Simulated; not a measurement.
```yaml
crystal:
  periodic: [false, false, false]
  atoms:
    - {symbol: Hf, position_ang: [0.516302, 0.605460, 1.895875]}
    - {symbol: Cl, position_ang: [2.224993, -0.894080, 2.406649]}
    - {symbol: Cl, position_ang: [1.464205, 2.611753, 2.620440]}
    - {symbol: Cl, position_ang: [-1.290354, 0.465004, 3.367352]}
    - {symbol: Cl, position_ang: [0.363416, 1.513484, -0.435762]}
    - {symbol: Hf, position_ang: [-0.552456, -0.589415, -1.889475]}
    - {symbol: Cl, position_ang: [-2.095507, 0.886260, -2.833265]}
    - {symbol: Cl, position_ang: [-1.439488, -2.622028, -2.615440]}
    - {symbol: Cl, position_ang: [1.497095, -0.602135, -3.000944]}
    - {symbol: Cl, position_ang: [-0.688206, -1.374303, 0.484581]}
basis:
  gaussian: {orbitals: def2-TZVP, initial_orbitals: start.molden}
total_charge: 1
magnetization: {spin_polarized: true, initial_magnetization: 1}
hamiltonian: {xc: {name: wB97M-V}}
scf: {omitted_lower_state_checks: [starts]}
output: {orbitals: {seedname: orbitals}}
```

The file start.molden holds the orbitals of an earlier run on this structure, at another level or in another basis.

```sh
$ dft run in.yaml --threads 4 --pin off --events-out ev --progress --plain --max-ram 6963MiB
```

(1) Does this run fit into the memory that it is given?

## Answers

(1) No. It has 376 basis functions, and the program plans for 9 GiB where 7 GiB are given.

The wB97M-V/def2-TZVP single point behind this (10 atoms in its input) lasted 14 s of wall time on 4 threads of Intel Xeon at 2.5 GHz. The host was shared, so the time is rough. The program was a development build.
